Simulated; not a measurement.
Ti(NMe2)4 (C₈H₂₄N₄Ti) was relaxed with r2SCAN-D4 (def2-SVP) in these states: charge -1 doublet, neutral singlet. The geometries follow in no particular order.

A:

Cartesian coordinates in Å:
```
Ti 0.0000 0.0000 0.0000
N -1.6642 0.0031 -0.9392
C -2.8417 0.4103 -0.2062
C -1.9212 -0.2631 -2.3318
H -3.3103 1.3226 -0.6371
H -2.5871 0.6345 0.8456
H -3.6222 -0.3807 -0.1981
H -0.9910 -0.5441 -2.8503
H -2.6518 -1.0891 -2.4689
H -2.3417 0.6250 -2.8536
N 0.0690 -1.5179 1.1589
C 1.3612 -1.8952 1.6856
C -0.9871 -2.4245 1.5314
H 1.3748 -1.8954 2.7968
H 2.1411 -1.1899 1.3454
H 1.6674 -2.9134 1.3582
H -1.9436 -2.1085 1.0860
H -0.7834 -3.4630 1.1881
H -1.1230 -2.4738 2.6332
N 0.1593 1.5961 1.0387
C -0.2177 2.8411 0.4083
C 0.5263 1.7449 2.4242
H -1.0706 3.3330 0.9263
H -0.5218 2.6698 -0.6403
H 0.6187 3.5728 0.3968
H 0.7799 0.7677 2.8646
H 1.4034 2.4152 2.5519
H -0.2998 2.1815 3.0281
N 1.4359 -0.0813 -1.2583
C 2.3817 0.9424 -1.6240
C 1.6984 -1.3559 -1.8876
H 3.4248 0.6564 -1.3631
H 2.1543 1.8844 -1.1004
H 2.3709 1.1472 -2.7161
H 0.9684 -2.1140 -1.5504
H 1.6289 -1.2965 -2.9951
H 2.7139 -1.7418 -1.6475
```

B:

```xyz
37

Ti    0.000    0.002   -0.002
N    -1.403    0.796   -1.176
C    -1.762    2.182   -1.141
C    -1.917    0.144   -2.343
H    -1.429    2.753   -2.047
H    -1.313    2.675   -0.261
H    -2.870    2.349   -1.082
H    -1.588   -0.910   -2.372
H    -3.038    0.140   -2.387
H    -1.588    0.620   -3.304
N    -0.134    0.865    1.792
C     0.937    0.868    2.744
C    -1.375    1.260    2.389
H     1.146    1.885    3.168
H     1.872    0.515    2.273
H     0.746    0.213    3.633
H    -2.193    1.207    1.648
H    -1.676    0.622    3.260
H    -1.358    2.308    2.786
N     1.847    0.306   -0.693
C     2.442   -0.496   -1.721
C     2.585    1.512   -0.468
H     2.555    0.042   -2.698
H     1.828   -1.395   -1.912
H     3.473   -0.851   -1.461
H     2.082    2.135    0.293
H     3.630    1.327   -0.104
H     2.703    2.143   -1.388
N    -0.310   -1.967    0.081
C     0.708   -2.916    0.423
C    -1.617   -2.555    0.119
H     0.561   -3.386    1.431
H     1.700   -2.430    0.430
H     0.768   -3.776   -0.295
H    -2.388   -1.795   -0.101
H    -1.750   -3.383   -0.626
H    -1.873   -3.010    1.111
```

Question: Judge from the bond lengths which geometry belongs to which state (an estimate).

Answer: A is the neutral singlet (Ti1–N29 1.911 Å, Ti1–N11 1.911 Å, Ti1–N2 1.911 Å); B is the charge -1 doublet (Ti1–N29 1.995 Å, Ti1–N11 1.995 Å, Ti1–N2 1.995 Å).

At r2SCAN-D4/def2-SVP the highest occupied level of the relaxed charge -1 doublet lies above zero (up to 2.11 eV). Energy differences disagree on whether the electron is bound (positive means bound): 0.27 eV (each at its own geometry, to the charge 0 singlet, at PBE0-D4/def2-TZVP), but -0.09 eV at PBE-D4/def2-TZVP.

Of two timed runs behind this (r2SCAN-D4/def2-SVP relaxation; inputs of 37 atoms), the shorter took 43 s of wall time and the longer 95 s, on one NVIDIA H100 GPU, with 2 threads of AMD EPYC 7R13. Launch command: `dft run in.yaml --threads 2 --pin off --events-out ev --progress --plain --max-ram 22528MiB --backend cuda --devices 0, --max-vram 18GiB`. The hosts and some GPUs were shared, so the times are rough. The program was a development build.
